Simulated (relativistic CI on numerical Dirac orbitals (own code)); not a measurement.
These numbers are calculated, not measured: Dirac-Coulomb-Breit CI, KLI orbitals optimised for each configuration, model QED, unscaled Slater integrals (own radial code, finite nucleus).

CI space (outside the closed core [Ar] 3d10): 4s2 4p4, 4s2 4p3 4d, 4s 4p5, 4p6, 4s2 4p3 4f, 4s 4p4 4d, 4s 4p4 4f, 4s2 4p2 4d 4f, 4s 4p3 4d2, 4p5 4d, 4p5 4f, 4s 4p3 4f2, 4s2 4p3 5s, 4p4 4d 4f, 4s2 4p2 4f 5s, 4s2 4p3 5p, 4s 4p3 4d 5s, 4p5 5s, 4s2 4p3 5d, 4s 4p4 5s, 4s2 4p3 5f, 4s2 4p3 5g, 4s 4p4 5p, 4p4 4f 5s, 4s 4p4 5d, 4s2 4p3 6s, 4s 4p4 5f, 4s2 4p2 4d2, 4s2 4p 4d3, 4s2 4p 4d2 4f, 4s 4p2 4d3, 4s 4p2 4d2 4f, 4s2 4p 4d2 5s, 4s2 4p2 4f2, 4s2 4p 4d 4f2, 4s2 4p 4f3, 4s 4p2 4d 4f2, 4s 4p2 4f3, 4s2 4p 4f2 5s, 4s2 4p2 5s2, 4s2 4p 4d 5s2, 4s2 4p 4f 5s2, 4s 4p2 4d 5s2, 4s 4p2 4f 5s2. Double excitations out of closed p, d and f shells are left out; levels of such configurations are missing from the list, as are those of other unlisted configurations, and high levels can miss mixing partners. These lack a partner that the ground configuration has and come out too high: 4s2 4p3 5p, 4s2 4p3 5d, 4s 4p4 5s, 4s2 4p3 5f, 4s2 4p3 5g.

At this charge energies of transitions that change n are usually good to better than 1 %, and those within a shell (Δn = 0) to a few per cent.

Outline of the computed level scheme of Md LXVIII. Lowest level of each configuration: 4s2 4p4 3P_2 at 0.000 eV; 4s2 4p3 4d 3D°_2 at 253.678 eV; 4s2 4p2 4d2 3F_2 at 514.771 eV; 4s2 4p3 4f 3F_3 at 650.723 eV; 4s 4p5 3P°_2 at 695.917 eV.

Some strong electric-dipole decays among the lowest 45 levels: 4s2 4p3 4d 3P°_1 → 4s2 4p4 3P_2 (2.3e+13 s⁻¹); 4s2 4p3 4d 3D°_2 → 4s2 4p4 3P_2 (1.9e+13 s⁻¹); 4s2 4p3 4d 3D°_1 → 4s2 4p4 1S_0 (1.9e+13 s⁻¹); 4s2 4p3 4d 3D°_3 → 4s2 4p4 3P_2 (1.5e+13 s⁻¹); 4s 4p5 1P°_1 → 4s2 4p4 3P_2 (5.9e+12 s⁻¹); 4s 4p5 3P°_2 → 4s2 4p4 3P_2 (4.6e+12 s⁻¹); 4s 4p5 1P°_1 → 4s2 4p4 1S_0 (2.6e+12 s⁻¹); 4s2 4p2 4d2 3F_4 → 4s2 4p3 4d 3D°_3 (2.3e+12 s⁻¹).

LS names give the leading component of a level, which can be under half, so a name can repeat, a term be missing and a line seem to break the LS rules.

Cost: the calculation behind this needed 28 s of wall time on one thread of Arm Neoverse V2. The host was shared with other jobs, which can slow a run.
